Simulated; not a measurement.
Reaction (substitution at a C–C bond): `CCCCC(C)CC` + `[OH][AlH2]` → `CC[O][AlH2]` + `CCCCCC`

Computed with an electronic-structure code on PBE0-D4/def2-TZVP structures; ΔE is electronic, products minus reactants. CCSD(T)/CBS adds triple-zeta CCSD(T) − MP2 to the extrapolated MP2 energy (def2 sets, frozen cores). This one scheme is used for every species. Functionals use def2-TZVPP. B3LYP here is the variant with VWN-RPA as its local correlation; programs differ in this. Each species was taken in one conformer, which may not be the lowest.

```json
{"level": "PBE-D4", "ΔE (kJ/mol)": "44.4", "difference from CCSD(T)/CBS": "-10.2"}
{"level": "r2SCAN-D4", "ΔE (kJ/mol)": "45.8", "difference from CCSD(T)/CBS": "-8.8"}
{"level": "PBE0-D4", "ΔE (kJ/mol)": "47.0", "difference from CCSD(T)/CBS": "-7.6"}
{"level": "B3LYP-D4", "ΔE (kJ/mol)": "39.9", "difference from CCSD(T)/CBS": "-14.7"}
{"level": "ωB97X-V", "ΔE (kJ/mol)": "45.2", "difference from CCSD(T)/CBS": "-9.4"}
{"level": "PBE", "ΔE (kJ/mol)": "40.1", "difference from CCSD(T)/CBS": "-14.5"}
{"level": "r2SCAN", "ΔE (kJ/mol)": "43.9", "difference from CCSD(T)/CBS": "-10.7"}
{"level": "PBE0", "ΔE (kJ/mol)": "43.1", "difference from CCSD(T)/CBS": "-11.5"}
{"level": "B3LYP", "ΔE (kJ/mol)": "33.9", "difference from CCSD(T)/CBS": "-20.7"}
{"level": "MP2/def2-TZVPP", "ΔE (kJ/mol)": "59.5", "difference from CCSD(T)/CBS": "4.9"}
{"level": "SCS-MP2/def2-TZVPP", "ΔE (kJ/mol)": "51.5", "difference from CCSD(T)/CBS": "-3.1"}
{"level": "CCSD/def2-TZVPP", "ΔE (kJ/mol)": "49.7", "difference from CCSD(T)/CBS": "-4.9"}
{"level": "SCS-MP2/def2-QZVPP", "ΔE (kJ/mol)": "53.1", "difference from CCSD(T)/CBS": "-1.5"}
{"level": "HF/CBS(def2)", "ΔE (kJ/mol)": "29.9", "difference from CCSD(T)/CBS": "-24.7"}
{"level": "MP2/CBS(def2)", "ΔE (kJ/mol)": "62.1", "difference from CCSD(T)/CBS": "7.5"}
{"level": "CCSD/CBS(def2)", "ΔE (kJ/mol)": "52.2", "difference from CCSD(T)/CBS": "-2.4"}
{"level": "CCSD(T)/CBS", "ΔE (kJ/mol)": "54.6", "difference from CCSD(T)/CBS": "0"}
```

Largest T1 diagnostic among the species: 0.012.

The D4 term adds +6.0 kJ/mol with B3LYP and +3.8 kJ/mol with PBE0; it sums over pairs of atoms, weighted by their polarisabilities, and B3LYP, whose exchange is more repulsive, gets the larger term. In def2-TZVPP, CCSD(T) changes the Hartree–Fock value by +21.9 kJ/mol (the triples alone add +2.4 kJ/mol) and MP2 changes it by +29.4 kJ/mol.

CCSD(T)/CBS has its own doubt, a few kJ/mol and more with outer-core shells, so smaller differences from it don't rank the levels.

Wall times of runs on species here (5 to 26 atoms): PBE-D4/def2-TZVPP single point (4 runs), 0.7 to 3.7 s each on 2 to 6 threads, plus one NVIDIA H100 GPU for 2 of the runs; B3LYP-D4/def2-TZVPP single point (4 runs), 0.85 to 7 s each on 2 to 6 threads, plus one NVIDIA H100 GPU for 2 of the runs; PBE0-D4/def2-TZVP relaxation (4 runs), 2.9 to 45 s each on 2 to 6 threads, plus one NVIDIA H100 GPU for 2 of the runs; PBE0-D4/def2-TZVP vibrational analysis (2 runs), 22 s to 3.3 min each on 2 threads. The processor was AMD EPYC 7R13 (where recorded). Some hosts and some GPUs were shared, so the times are rough. The program was a development build.
